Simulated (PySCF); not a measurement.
Spectrum to structure. Method: PySCF 2.14.0, density-fitted response routines, TDDFT wB97X-D/def2-SVPD, vertical, gas phase, core orbitals frozen in the response. Geometries: PBE0-D3(BJ)/def2-SVP, one conformer each.

```
state  ν̃ (cm⁻¹)       f     main configurations (H = HOMO, L = LUMO)
   S1      51830  0.0002                                  H→L+4 (68%)
   S2      53310   0.020        H→L (34%), H-1→L+4 (22%), H→L+3 (13%)
   S3      54090  0.0005    H-1→L+3 (23%), H→L+4 (19%), H-1→L+2 (16%)
   S4      54900  0.0024        H→L+1 (28%), H→L (23%), H-1→L+4 (15%)
   S5      56600  0.0098                   H-1→L+1 (38%), H-1→L (37%)
   S6      59850  0.0048                   H-2→L (71%), H-2→L+1 (10%)
   S7      60440  0.0050          H→L+1 (39%), H→L (23%), H→L+2 (13%)
   S8      62690   0.025                     H→L+2 (44%), H→L+3 (38%)
   S9      64150  0.0007    H-1→L+2 (26%), H-1→L+1 (26%), H-1→L (19%)
  S10      65080  0.0043  H-2→L+2 (32%), H-2→L+1 (18%), H-1→L+3 (10%)
```

Orbital energies (eV): HOMO-3 -10.74, HOMO-2 -9.99, HOMO-1 -9.12, HOMO -8.84, LUMO 2.12, LUMO+1 2.22, LUMO+2 2.64.

Task: Which candidate is it? All have the formula C5H10OSi.
A. `C=C/C=C/O[SiH2]C`
B. `CC#CC[SiH2]OC`
C. `C=C(OC)[C@@H]1C[SiH2]1`
D. `C=C/C=C(\C)O[SiH3]`

Result: B. Its S1, at 6.43 eV, is the highest among the candidates; the nearest of the others has S1 at 5.86 eV. S1 is HOMO→LUMO+4 (68%). Löwdin shares by element: HOMO carbon 85% or more (atoms not listed hold the other 15%); LUMO silicon 18%, hydrogen 16% or more, carbon 14% or more (atoms not listed hold the other 51%). At the same level the other candidates give, for their lowest levels:
- `C=C(OC)[C@@H]1C[SiH2]1`: 5.86 eV (f 0.294); 6.32 eV (f 0.065); 6.62 eV (f 0.111); 6.68 eV (f 0.098); 6.76 eV (f 0.011); T1 4.27 eV; HOMO -7.93, LUMO 1.76 eV
- `C=C/C=C/O[SiH2]C`: 5.53 eV (f 0.965); 6.12 eV (f 0.002); 6.54 eV (f 0.000); 6.70 eV (f 0.007); 6.94 eV (f 0.002); T1 3.13 eV; HOMO -7.78, LUMO 1.28 eV
- `C=C/C=C(\C)O[SiH3]`: 5.43 eV (f 0.723); 5.95 eV (f 0.000); 6.40 eV (f 0.001); 6.49 eV (f 0.003); 6.95 eV (f 0.009); T1 3.14 eV; HOMO -7.79, LUMO 1.21 eV

Shape of the structure used: `[CH3:1][C:2]#[C:3][CH2:4][SiH2:5][O:6][CH3:7]`: C3–C4–Si5–O6 -179°, C4–Si5–O6–C7 -178°.
Triplets come from the Tamm–Dancoff approximation.

Cost: 4 timed runs behind this (TDDFT wB97X-D/def2-SVPD; inputs of 17 atoms) took 83 s to 3.9 min of wall time each, on one thread of Arm Neoverse V1 or Arm Neoverse V2. The hosts were shared, so the times are rough.
